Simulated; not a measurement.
Br₃Ga (SMILES [Br][Ga]([Br])[Br]), singlet, at a GFN2-xTB geometry (such geometries of metal compounds can be far from the true shape); PBE0/STO-3G.

A correct input:

Here is a job for the program.
Input:
```yaml
crystal:
  periodic: [false, false, false]
  atoms:
    - {symbol: Ga, position_ang: [0.00000000, -0.00000000, 0.00000000]}
    - {symbol: Br, position_ang: [2.17032508, -0.33225835, -0.66424648]}
    - {symbol: Br, position_ang: [-0.77422939, -0.98270758, 1.92270243]}
    - {symbol: Br, position_ang: [-1.39609569, 1.31496593, -1.25845594]}
basis:
  gaussian:
    orbitals: STO-3G
hamiltonian:
  xc: pbe0
```

It converges to -9539.54846 Eh.

Edit:
```diff
 crystal:
-  periodic: [false, false, false]
+  periodic: [true, true, true]
   atoms:
```

**Question.** What happens when this is run?

**Answer.** periodic was left true beside a Gaussian basis. The program stops before any SCF cycle: `Error: YAML parse error: error: line 2 column 3: crystal: missing field 'lattice' (a structure is typed as 'lattice' and 'atoms', a molecule's as 'atoms' in Å alone, or read from a run's directory, 'checkpoint')`.

Edit:
Input:
```diff
   gaussian:
-    orbitals: STO-3G
+  orbitals: STO-3G
 hamiltonian:
```

**Question.** Predict the outcome of the edited job.

**Answer.** The block under gaussian lost its indent. The program stops before any SCF cycle: `Error: YAML parse error: error: line 9 column 11: 'gaussian:' is empty; name the basis at 'orbitals', or remove the key`.
